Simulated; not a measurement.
`O[SiH2]C(F)Br` + `[SiH3]C1=NC1` → `O[SiH2]C1=NC1` + `FC([SiH3])Br`  (redistribution)

Isolated molecules relaxed with PBE0-D4/def2-TZVP; ΔE leaves out vibrations. CCSD(T)/CBS is the MP2 limit (def2-TZVPP, def2-QZVPP) plus CCSD(T) − MP2 in def2-TZVPP, frozen cores. Functionals use def2-TZVPP. B3LYP here is the variant with VWN-RPA as its local correlation; programs differ in this. For Br outer-core shells are correlated without core-valence functions, which leaves a few kJ/mol of doubt a bond. Scalar relativity is left out up to krypton. Each species was taken in one conformer, which may not be the lowest.

| level | ΔE (kcal/mol) | difference from CCSD(T)/CBS |
| --- | --- | --- |
| ωB97X-V | -0.2 | 0.1 |
| ωB97M-V | -0.2 | 0.1 |
| B2PLYP | -0.4 | -0.1 |
| r2SCAN | -0.3 | 0.0 |
| B3LYP | -0.4 | -0.1 |
| CCSD/def2-TZVPP | -0.3 | 0.0 |
| HF/def2-QZVPP | -0.5 | -0.2 |
| HF/CBS(def2) | -0.5 | -0.2 |
| MP2/CBS(def2) | -0.4 | -0.1 |
| CCSD/CBS(def2) | -0.3 | 0.0 |
| CCSD(T)/CBS | -0.3 | 0 |

Largest T1 diagnostic among the species: 0.012.

CCSD(T)/CBS has its own doubt, a few kJ/mol and more with outer-core shells, so smaller differences from it don't rank the levels.

Wall times of runs on species here (8 to 10 atoms): PBE0-D4/def2-TZVPP single point (4 runs), 1.7 to 3.6 s each; CCSD(T)/def2-TZVPP single point (4 runs), 21 s to 4.1 min each. They ran on 2 to 4 threads of Arm Neoverse V1 or Intel Xeon 6975P-C. The hosts were shared, so the times are rough. The program was a development build.
